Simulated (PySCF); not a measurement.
**Correlation energy of C (carbon, neutral)**

[He] 2s1 2p2 3s1, high-spin 5P determinant (an excited configuration). All numbers are calculated (PySCF 2.14, the spin-free X2C one-electron Hamiltonian (Gaussian nucleus), in x2c-QZVPPall with one added diffuse shell each of s, p, d, f type (8s5p4d3f1g, 73 functions)). Frozen: 1s2; 4 electrons correlated.

| level | correlation energy (mhartree) |
| --- | --- |
| CCSD | -22.32 |
| (T) | -0.21 |
| CCSD(T) | -22.53 |

Diagnostics: T1 = 0.0070, D1 = 0.0176, largest double amplitude 0.031.

Task: Is a single reference adequate?

Result: Yes: T1 lies below 0.03 and no double amplitude reaches 0.07.

Time and hardware: the PySCF run behind this took 6 s of wall time on one thread of Arm Neoverse V1. The host was shared, so the time is rough. Work shared with other runs, such as the integrals, isn't counted.
